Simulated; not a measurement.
Hf(C7H7)(C5H4Me) (C₁₃H₁₄Hf). Total charge 0; triplet. Geometry PBE-D4/def2-SVP; atoms count from 1.

```xyz
28

Hf    0.3723   -0.1393    0.2297
C     0.2538   -1.5667   -1.7268
C     0.3418   -0.2496   -2.2604
C     1.1810    0.8221   -1.8446
C     2.3537    0.7490   -0.9990
C     2.8014   -0.3217   -0.2100
C     2.2744   -1.6777   -0.1426
C     1.1978   -2.2304   -0.8535
H    -0.5727   -2.1884   -2.1019
H    -0.4705    0.0317   -2.9510
H     0.9766    1.8032   -2.2983
H     2.8917    1.7006   -0.8619
H     3.6602   -0.1146    0.4462
H     2.7911   -2.3521    0.5569
H     0.9594   -3.2800   -0.6182
C    -1.9016    0.7923    0.8406
C    -2.9204    1.1555   -0.2029
C    -1.7721   -0.4734    1.4969
C    -0.7280   -0.3781    2.4703
C    -0.2000    0.9479    2.4163
C    -0.9204    1.6653    1.4099
H    -2.5415    1.9413   -0.8862
H    -3.8492    1.5458    0.2673
H    -3.2052    0.2783   -0.8170
H    -2.3946   -1.3566    1.3013
H    -0.4074   -1.1749    3.1533
H     0.5994    1.3525    3.0501
H    -0.7712    2.7180    1.1351
```

In the def2 sets Hf takes a core potential; there is no spin–orbit coupling. At PBE0-D4/def2-SVP a singlet of charge 0 lies 1.68 eV below the triplet, each at its own geometry.

**Question.** Estimate the Mulliken populations from the PBE0/def2-SVP orbitals of the program.

**Answer.** 
```tsv
atom	charge (e)	spin (α − β)	d electrons
Hf1	0.48	1.41	2.51
C2	-0.21	-0.13	–
C3	0.03	0.34	–
C4	-0.21	-0.13	–
C5	-0.02	0.24	–
C6	-0.13	0.04	–
C7	-0.13	0.03	–
C8	-0.02	0.24	–
H9	0.05	0.01	–
H10	0.06	-0.02	–
H11	0.05	0.01	–
H12	0.06	-0.01	–
H13	0.06	0.00	–
H14	0.06	0.00	–
H15	0.06	-0.01	–
C16	-0.25	0.00	–
C17	0.06	0.00	–
C18	-0.09	0.00	–
C19	-0.10	-0.01	–
C20	-0.10	-0.01	–
C21	-0.09	0.00	–
H22	0.05	0.00	–
H23	0.06	0.00	–
H24	0.05	0.00	–
H25	0.05	0.00	–
H26	0.06	0.00	–
H27	0.06	0.00	–
H28	0.05	0.00	–
```
Mulliken values depend strongly on the basis.

**Question.** Where does the spin sit?

**Answer.** Summed by element: Hf 1.41, C 0.61, H -0.02, of 2 unpaired in all. Largest on single atoms: Hf1 1.41, C3 0.34, C8 0.24.

**Question.** And the Mayer bond orders between heavy atoms (over 0.3)?

**Answer.** Hf1–C2 0.42 (2.42 Å); Hf1–C4 0.42 (2.43 Å); Hf1–C6 0.36 (2.48 Å); Hf1–C7 0.36 (2.47 Å); C2–C3 1.25 (1.42 Å); C2–C8 1.14 (1.45 Å); C3–C4 1.25 (1.42 Å); C4–C5 1.14 (1.45 Å); C5–C6 1.39 (1.40 Å); C6–C7 1.12 (1.46 Å); C7–C8 1.38 (1.40 Å); C16–C17 1.08 (1.50 Å); C16–C18 1.24 (1.43 Å); C16–C21 1.24 (1.43 Å); C18–C19 1.20 (1.43 Å); C19–C20 1.22 (1.43 Å); C20–C21 1.20 (1.43 Å).
